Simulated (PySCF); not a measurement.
Isomers of C6H12F2O, one conformer each; single-point electronic energies without zero-point terms and without any empirical dispersion term.

Computed with PySCF at PBE0/pcSseg-1, non-relativistic, each on one gas-phase PBE0-D3(BJ)/def2-SVP geometry that isn't relaxed in the solvent. The solvent is an IEF-PCM continuum (cavity from Bondi-type radii × 1.2). Only the electrostatic response of the medium enters.

| isomer | relative energy, gas (kcal/mol) | dipole (D) |
| --- | --- | --- |
| `CC(C)(F)OC(C)(C)F` | 0.0 | 0.30 |
| `C[C@H](CF)OC(C)(C)F` | 11.0 | 2.44 |
| `CC(C)O[C@H](C)C(F)F` | 14.1 | 1.98 |
| `CCO[C@H](CC)C(F)F` | 15.9 | 1.44 |
| `COC(C)(C)CC(F)F` | 17.1 | 3.11 |

Q: How do the relative energies look in tetrahydrofuran (ε = 7.426)?

A: 
```json
{"isomer": "`CC(C)(F)OC(C)(C)F`", "relative energy, solvent (kcal/mol)": "0.0", "E(solvent) − E(gas) (kcal/mol)": "-3.6", "dipole in solvent (D)": "0.29"}
{"isomer": "`C[C@H](CF)OC(C)(C)F`", "relative energy, solvent (kcal/mol)": "10.7", "E(solvent) − E(gas) (kcal/mol)": "-3.9", "dipole in solvent (D)": "2.87"}
{"isomer": "`CC(C)O[C@H](C)C(F)F`", "relative energy, solvent (kcal/mol)": "14.1", "E(solvent) − E(gas) (kcal/mol)": "-3.6", "dipole in solvent (D)": "2.35"}
{"isomer": "`CCO[C@H](CC)C(F)F`", "relative energy, solvent (kcal/mol)": "16.3", "E(solvent) − E(gas) (kcal/mol)": "-3.2", "dipole in solvent (D)": "1.59"}
{"isomer": "`COC(C)(C)CC(F)F`", "relative energy, solvent (kcal/mol)": "17.0", "E(solvent) − E(gas) (kcal/mol)": "-3.7", "dipole in solvent (D)": "3.63"}
```

The order is unchanged. Conformers: `[CH3:1][C:2]([CH3:3])([F:4])[O:5][C:6]([CH3:7])([CH3:8])[F:9]` with C1–C2–O5–C6 176°, C2–O5–C6–C7 176°; `[CH3:1][C@H:2]([CH2:3][F:4])[O:5][C:6]([CH3:7])([CH3:8])[F:9]` with C1–C2–C3–F4 59°, C1–C2–O5–C6 -127°, C2–O5–C6–C7 65°; `[CH3:1][CH:2]([CH3:3])[O:4][C@H:5]([CH3:6])[CH:7]([F:8])[F:9]` with C1–C2–O4–C5 157°, C2–O4–C5–C6 -111°, O4–C5–C7–F8 -66°; `[CH3:1][CH2:2][O:3][C@H:4]([CH2:5][CH3:6])[CH:7]([F:8])[F:9]` with C1–C2–O3–C4 179°, C2–O3–C4–C5 -145°, O3–C4–C5–C6 62°, O3–C4–C7–F8 -64°; `[CH3:1][O:2][C:3]([CH3:4])([CH3:5])[CH2:6][CH:7]([F:8])[F:9]` with C1–O2–C3–C4 56°, O2–C3–C6–C7 -56°, C3–C6–C7–F8 -73°. `C[C@H](CF)OC(C)(C)F` gains most from the continuum, while `COC(C)(C)CC(F)F` has the largest gas-phase dipole. The gains span 0.7 kcal/mol, the gas-phase energies 17.1 kcal/mol.

Cost: 10 timed runs behind this (PBE0/pcSseg-1 NMR shielding; inputs of 21 atoms) needed 39 to 83 s of wall time each (median 68 s), on one thread of Arm Neoverse N1 or Arm Neoverse V1. The hosts were shared with other jobs, which can slow a run.
